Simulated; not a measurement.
Spin states of NbH, started linear. Each multiplicity (3, 5) was relaxed separately, from its own PBE0/def2-TZVP with def2 ECPs geometry; that of the triplet:

```xyz
2

Nb    -0.0096    -0.0072    -0.8768
H      0.0096     0.0072     0.8768
```

Charge 0. Energies are electronic, without zero-point terms. Runs at multiplicity 1, 7 are not shown (unconverged, doubtful or too high), so this orders the listed states alone. The multiplicity alone is fixed; the spatial state is the one that the search reached.

Results with CCSD(T)/def2-TZVP with def2 ECPs (unrestricted):

```csv
state,ΔE (kcal/mol),<S²> of the reference,point group,bonding,Hessian
triplet,13.2,3.01,C∞v,same bonds,minimum
quintet,0.0,6.03,C∞v,same bonds,minimum
```

- triplet: Bond lengths (Å): Nb1–H2 1.770.
- quintet: Bonds (Å): Nb1–H2 1.773.

Frozen orbitals beyond the core potentials: 0. Spin–orbit coupling is left out, which matters for heavy atoms.
triplet: <S²> of the reference determinant is 3.01 against 2.00 for a pure state, so the energy is that of a mixture of spin states.
triplet: The T1 diagnostic is 0.046, a warning sign for a single-reference method.
